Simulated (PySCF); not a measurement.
Radial density of Po (polonium, neutral)

r2SCAN, [Xe] 4f14 5d10 6s2 6p3 7s1, high-spin 5S determinant (an excited configuration). Calculation: PySCF 2.14, in aug-cc-pwCVTZ-DK3 (11s10p8d5f1g, 125 functions); scalar relativity by spin-free X2C-1e.

```csv
r (bohr),4πr²ρ (e/bohr),4πr²(ρα − ρβ)
0.0147,110.1,0.0131
0.0247,110.1,0.0309
0.0416,156.7,0.0276
0.0699,134.1,-0.0080
0.118,145.9,0.0570
0.198,101.9,-0.0033
0.333,103.0,0.0987
0.560,44.30,0.1301
0.942,24.22,0.0316
1.58,7.384,0.7914
2.66,2.096,1.3435
4.48,0.4344,0.4177
7.54,0.1100,0.1100
12.7,0.0001873,0.0002
```

Densities and radii are taken from the X2C orbitals without a picture-change correction, which distorts them close to the nucleus.

Spin-orbit coupling, which splits the p, d and f shells strongly at this Z, is absent. Spin-orbit coupling is strong in this species (close to jj coupling), so the high-spin LS determinant is a model state, not a physical level. The outer electron is Rydberg-like, and this basis confines it to a smaller radius and binds it less than a complete one would.

Where is the radial spin density 4πr²(ρα − ρβ) most negative, and why is it negative at all?

Around r = 0.0699 bohr, down to -0.0080 e/bohr: exchange with the open shell polarises the paired shells in an unrestricted calculation.
